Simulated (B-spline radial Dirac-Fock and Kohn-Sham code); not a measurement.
**Scattering functions of Am⁵⁰⁺**

System: Am⁵⁰⁺ in the configuration [Kr] 4d9.

Calculated with an atomic code on a B-spline grid, using configuration-average Dirac-Fock orbitals. f₀ is the Fourier transform of the spherical electron density, S the Waller-Hartree incoherent function, and s = sin θ/λ. The electron scattering factor follows from the Mott-Bethe formula f_e = 0.023934 Å⁻¹·(Z − f₀)/s².

| s (Å⁻¹) | f₀ | S | f_e (Å) |
| --- | --- | --- | --- |
| 0 | 45.000 | 0.000 | – |
| 0.05 | 44.960 | 0.033 | 479.060 |
| 0.1 | 44.842 | 0.131 | 120.049 |
| 0.15 | 44.645 | 0.292 | 53.564 |
| 0.2 | 44.372 | 0.515 | 30.293 |
| 0.25 | 44.025 | 0.797 | 19.521 |
| 0.3 | 43.606 | 1.134 | 13.667 |
| 0.35 | 43.120 | 1.521 | 10.136 |
| 0.4 | 42.570 | 1.955 | 7.843 |
| 0.45 | 41.960 | 2.430 | 6.269 |
| 0.5 | 41.295 | 2.940 | 5.142 |
| 0.6 | 39.820 | 4.048 | 3.669 |
| 0.7 | 38.188 | 5.237 | 2.775 |
| 0.8 | 36.445 | 6.470 | 2.190 |
| 0.9 | 34.634 | 7.717 | 1.784 |
| 1 | 32.797 | 8.956 | 1.489 |
| 1.1 | 30.974 | 10.169 | 1.266 |
| 1.2 | 29.198 | 11.349 | 1.094 |
| 1.4 | 25.891 | 13.595 | 0.844 |
| 1.6 | 23.020 | 15.695 | 0.673 |
| 1.8 | 20.636 | 17.663 | 0.549 |
| 2 | 18.714 | 19.503 | 0.456 |
| 2.5 | 15.412 | 23.492 | 0.305 |
| 3 | 13.196 | 26.581 | 0.218 |
| 3.5 | 11.281 | 28.961 | 0.164 |
| 4 | 9.517 | 30.884 | 0.128 |
| 5 | 6.827 | 33.909 | 0.084 |
| 6 | 5.384 | 36.193 | 0.060 |

f₀ starts at the number of electrons, 45, and has fallen to half at s ≈ 1.64 Å⁻¹. The sum of ⟨r²⟩ over the electrons is 2.154 bohr². For an ion f_e diverges as s goes to zero, because of the net charge.
